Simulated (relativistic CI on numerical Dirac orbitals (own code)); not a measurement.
# Calculated levels, Pa30+

Calculated at this level of theory: Dirac-Coulomb-Breit CI, orbitals from a KLI potential per configuration, QED by a radiative potential, unscaled Slater integrals (own radial code, finite nucleus).

Configuration list (outside the closed core [Kr]): 4d10.4f14.5s, 4d10.4f14.5p, 4d10.4f13.5s2, 4d10.4f14.5d, 4d10.4f14.5f, 4d10.4f13.5s.5p, 4d10.4f14.5g, 4d10.4f13.5s.5d, 4d10.4f14.6s, 4d10.4f14.6p, 4d9.4f14.5s2, 4d10.4f13.5s.5f, 4d10.4f14.6d, 4d10.4f13.5s.6s, 4d9.4f14.5s.5p, 4d10.4f13.5s.6p, 4d10.4f14.6f, 4d10.4f14.7s. Double excitations out of closed p, d and f shells are left out; levels of such configurations are missing from the list, as are those of other unlisted configurations, and high levels can miss mixing partners.

The lowest level is 4d10.4f14.5s 2S_1/2, with 100 % of that term; Hund's rules for 4d10.4f14.5s give 2S with J = 1/2, in agreement.

```tsv
No.	Configuration	Term	J	E (cm⁻¹)	%	Landé g
1	4d10.4f14.5s	2S	1/2	0	100	1.999
2	4d10.4f14.5p	2P°	1/2	534050	100	0.662
3	4d10.4f14.5p	2P°	3/2	1080275	100	1.331
4	4d10.4f13.5s2	2F°	7/2	1116597	100	1.138
5	4d10.4f13.5s2	2F°	5/2	1201489	100	0.852
6	4d10.4f13.5s.5p	4D	7/2	1581378	34	1.191
7	4d10.4f13.5s.5p	2G	7/2	1621239	34	1.112
8	4d10.4f13.5s.5p	2G	9/2	1622719	37	1.188
9	4d10.4f13.5s.5p	2D	5/2	1625306	33	1.086
10	4d10.4f13.5s.5p	4G	5/2	1668232	56	0.764
11	4d10.4f13.5s.5p	2G	7/2	1709532	41	0.990
12	4d10.4f13.5s.5p	2D	5/2	1710161	32	1.000
13	4d10.4f13.5s.5p	4F	3/2	1713962	48	0.658
14	4d10.4f14.5d	2D	3/2	1915234	100	0.797
15	4d10.4f14.5d	2D	5/2	2016410	100	1.198
16	4d10.4f13.5s.5p	4G	11/2	2129362	100	1.269
17	4d10.4f13.5s.5p	2D	3/2	2140988	70	0.903
18	4d10.4f13.5s.5p	4D	5/2	2145019	40	1.150
19	4d10.4f13.5s.5p	2F	7/2	2151351	33	1.222
20	4d10.4f13.5s.5p	4F	9/2	2152157	58	1.247
21	4d10.4f13.5s.5p	4D	1/2	2204358	100	-0.010
22	4d10.4f13.5s.5p	4D	3/2	2219056	55	0.903
23	4d10.4f13.5s.5p	2G	9/2	2222478	54	1.135
24	4d10.4f13.5s.5p	2D	5/2	2224861	58	1.106
25	4d10.4f13.5s.5p	2G	9/2	2234151	85	1.141
26	4d10.4f13.5s.5p	4F	5/2	2236307	54	1.071
27	4d10.4f13.5s.5p	4F	7/2	2237437	33	1.105
28	4d10.4f13.5s.5p	2F	7/2	2249697	72	1.116
29	4d10.4f13.5s.5p	2D	3/2	2307779	76	0.712
30	4d10.4f13.5s.5p	2G	7/2	2318208	72	0.947
```

Energies count from the lowest computed level; ° marks odd parity.

The mean weight of the leading LS term, summed over parents, in these 30 levels is 66 %, and that of the leading jj configuration (from the same eigenvectors) 96 %, so jj coupling describes them better and the LS labels are nominal.

At this charge energies of transitions that change n are usually good to better than 1 %, and those within a shell (Δn = 0) to a few per cent.

LS names give the leading component of a level, which can be under half, so a name can repeat, a term be missing and a line seem to break the LS rules.

The run behind this took 1.4 s of wall time on one thread of Arm Neoverse V1. The host was shared with other jobs.
